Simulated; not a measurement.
Question: Excited configurations of Ra3+: one electron is placed in a higher orbital outside [Hg] 6p4. The ground configuration is [Hg] 6p5. All-electron calculation, Dirac Kohn-Sham, PBE, spin-unpolarised, spherical densities, finite nucleus; open shells are shared between the two j in proportion to 2j + 1; Fermi nuclear charge, rms radius 5.7211 fm. Program: a radial shooting solver on a logarithmic mesh with Libxc functionals. Excitation = E - E(ground); binding = E(ion) - E, where the ion is the core of charge +4; n* = 4/sqrt(2 binding) in atomic units, and the quantum defect is n - n*. Eigenvalue and <r> are those of j = l + 1/2.

outer orbital  excitation (eV)  binding (eV)     n*  quantum defect  eigenvalue (eV)  <r> (bohr)
5f                      21.050        23.798  3.024           1.976          -18.059       1.954
6d                      19.657        25.191  2.940           3.060          -21.002       2.815
6f                      32.310        12.538  4.167           1.833          -10.629       5.142
7s                      20.409        24.440  2.985           4.015          -21.436       3.504
7p                      25.528        19.320  3.357           3.643          -16.437       4.298
7d                      31.363        13.485  4.018           2.982          -11.759       5.609

Estimate the row for 7f.

Answer: excitation (eV) 36.486; binding (eV) 8.362; n* 5.102; quantum defect 1.898; eigenvalue (eV) -7.281; <r> (bohr) 8.534. The Delta-SCF ionisation energy is 44.848 eV (NIST Atomic Spectra Database: 41 eV, theoretical). Self-interaction in the functional shifts the binding energies and quantum defects, so they are the method's values and not measured ones. Spin polarisation and multiplet splitting are left out, so open shells lie too high by an amount that depends on their filling. Sharing an open shell by 2j + 1 raises it above the true ground level by a part of the spin-orbit splitting, which enters the differences from NIST.

Beside tabulated values, note that spin-unpolarised runs miss the spin-polarisation part of the exchange energy of open shells.

Cost: 9 timed runs behind this took 0.2 to 0.36 s of wall time each (median 0.32 s), on one thread (processor not recorded).
